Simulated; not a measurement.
Basis-set extrapolation for CH7BO2SSi, SMILES `C[SiH2]SB(O)O` (PBE0-D4/def2-TZVP geometry, frozen core). Multiplicity 1, RHF reference.

|  | def2-TZVPP | def2-QZVPP |
| --- | --- | --- |
| HF | -903.121200 | -903.151465 |
| MP2 correlation | -1.052421 | -1.134730 |
| CCSD(T) correlation | -1.146294 | not run |

Energies in hartree. Use E(X) = E(∞) + A·exp(−7.88·√X) for Hartree–Fock and E(X) = E(∞) + B·X^(−2.97) for correlation, with X = 3 and 4, and add CCSD(T) minus MP2 of the smaller set to the MP2 limit.

**Question.** What is the CCSD(T) energy at the basis-set limit?

**Answer.** HF limit: -903.151465 + (-0.030265) × 0.13774 = -903.15563. MP2 limit: -1.134730 + (-0.082309) × 0.74074 = -1.19570. Higher-order term: -1.146294 − (-1.052421) = -0.09387. Total: -904.44520 hartree, 466.6 kJ/mol below CCSD(T)/def2-TZVPP.

Wall times of runs on this molecule (13 atoms): PBE0-D4/def2-TZVPP single point, 3.2 s; PBE0-D4/def2-TZVP relaxation, 49 s. They ran on one NVIDIA H100 GPU, with 2 threads of AMD EPYC 7R13. The hosts and some GPUs were shared with other jobs. The program was a development build.
